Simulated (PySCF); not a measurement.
C2H9BNP.
InChI=1S/C2H9BNP/c1-4-2-3-5/h2H,3H2,1,5H3/b4-2+

Torsions of this conformer, `[CH3:1]/[N:2]=[CH:3]/[BH2-:4][PH3+:5]`: N2–C3–B4–P5 0°.

The closed-shell ground state was solved at several levels (PySCF, density fitting, gas phase, non-relativistic). Geometry: PBE0-D3(BJ)/def2-SVP, one conformer, isolated molecule.

```csv
level,basis functions,total energy (Eh),HOMO (eV),LUMO (eV),gap (eV),dipole (D)
B97-2/pcSseg-1,137,-502.4756,-6.60,0.26,6.86,2.61
LDA/pcSseg-1,137,-499.7505,-5.54,-0.99,4.55,2.64
BHandHLYP/pcSseg-1,137,-502.4005,-8.21,1.40,9.61,2.59
BLYP/pcSseg-1,137,-502.4272,-5.35,-0.65,4.70,2.61
OPBE/pcSseg-1,137,-502.4089,-5.42,-0.70,4.72,2.62
wB97X-D/pcSseg-1,137,-502.4562,-8.73,2.19,10.92,2.63
CAM-B3LYP/pcSseg-1,137,-502.4257,-8.24,1.53,9.77,2.65
CAM-B3LYP/def2-SVPD,176,-502.2427,-8.30,0.93,9.23,2.46
PBE0/STO-3G,38,-496.3993,-3.67,4.11,7.78,4.03
PBE0/pcSseg-1,137,-502.1795,-6.86,0.33,7.19,2.62
```

Question: Estimate the row for PBE0/6-31G*, a basis of 92 functions; the other rows only guide the guess.

Answer: Total energy -502.1862 Eh, HOMO -6.66 eV, LUMO 0.62 eV, gap 7.28 eV, dipole 2.53 D.

Question: Over all these levels, which gives the widest orbital gap and which the narrowest?

Answer: wB97X-D/pcSseg-1 (range-separated hybrid) has the widest, 10.92 eV, and LDA/pcSseg-1 (LDA) the narrowest, 4.55 eV. The two share the basis. From the narrowest to the widest the HOMO moves by -3.19 eV and the LUMO by +3.18 eV.

Question: How much does the basis alone move the frontier levels among the 3 PBE0 rows (the withheld one included)?

Answer: The HOMO by 3.19 eV and the LUMO by 3.78 eV. By rising basis size (HOMO, LUMO in eV): STO-3G -3.67, 4.11; 6-31G* -6.66, 0.62; pcSseg-1 -6.86, 0.33.

Question: In the pcSseg-1 basis, how does the gap go with the fixed share of exact exchange?

Answer: LDA (0 %) 4.55 eV; BLYP (0 %) 4.70 eV; OPBE (0 %) 4.72 eV; B97-2 (21 %) 6.86 eV; PBE0 (25 %) 7.19 eV; BHandHLYP (50 %) 9.61 eV. Each rise in the share widens the gap here.

Question: How far do the dipole and the HOMO energy spread over the levels?

Answer: The dipole runs from 2.46 to 4.03 D (mean 2.73 D) and the HOMO from -8.73 to -3.67 eV.

The pairwise dispersion term of wB97X-D wasn't added to the energies; at a given geometry it leaves orbitals and properties as they are.

Timing: 11 timed runs behind this (inputs of 14 atoms) took 3.2 to 74 s of wall time each (median 14 s), on one thread of Arm Neoverse V1 (where recorded). For example: PBE0/STO-3G NMR shielding, 3.2 s; PBE0/pcSseg-1 NMR shielding, 13 s; BHandHLYP/pcSseg-1 NMR shielding, 13 s; wB97X-D/pcSseg-1 NMR shielding, 16 s; OPBE/pcSseg-1 NMR shielding, 18 s; TDDFT CAM-B3LYP/def2-SVPD, 74 s. This isn't a like-for-like benchmark. Some hosts were shared with other jobs, which can slow a run.
